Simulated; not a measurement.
Start from `C[CH]([SiH3])[AlH][NH2]` and change one atom or group to get `[NH2][AlH][CH2][SiH3]`.

PBE0-D4/def2-TZVP geometries, multiplicity 1. Each molecule was computed in one conformer, which needn't be the lowest.

```
                             property  `C[CH]([SiH3])[AlH][NH2]`
    HOMO energy (PBE/def2-TZVPP) / eV                      -6.16
    LUMO energy (PBE/def2-TZVPP) / eV                      -1.23
HOMO–LUMO gap (B3LYP/def2-TZVPP) / eV                       6.59
HOMO energy (ωB97M-V/def2-TZVPP) / eV                      -9.65
  HOMO energy (B3LYP/def2-TZVPP) / eV                      -7.25
LUMO energy (ωB97M-V/def2-TZVPP) / eV                       1.11
```

(1) Give the same properties after the change, and the shifts. (An estimate is asked.)

## Answers

(1) The program gave:
```tsv
property	`[NH2][AlH][CH2][SiH3]`	shift
HOMO energy (PBE/def2-TZVPP) / eV	-6.14	0.02
LUMO energy (PBE/def2-TZVPP) / eV	-1.16	0.07
HOMO–LUMO gap (B3LYP/def2-TZVPP) / eV	6.65	0.06
HOMO energy (ωB97M-V/def2-TZVPP) / eV	-9.89	-0.24
HOMO energy (B3LYP/def2-TZVPP) / eV	-7.25	0.00
LUMO energy (ωB97M-V/def2-TZVPP) / eV	1.18	0.07
```

B3LYP here is the variant with VWN-RPA as its local correlation; programs differ in this.

Positive LUMOs are unbound, so they and the gaps depend on the basis.

Wall-clock times of runs on species here (12 to 15 atoms): PBE0-D4/def2-TZVPP single point (2 runs), 3.6 to 4.1 s each; B97M-V/def2-TZVPP single point, 6 s; PBE0-D4/def2-TZVP relaxation (2 runs), 49 s to 1.9 min each; PBE0-D4/def2-TZVP vibrational analysis, 2.4 min. They ran on 4 threads of Arm Neoverse V2 or virtual AMD Turin. The hosts were shared, and the program was a development build.
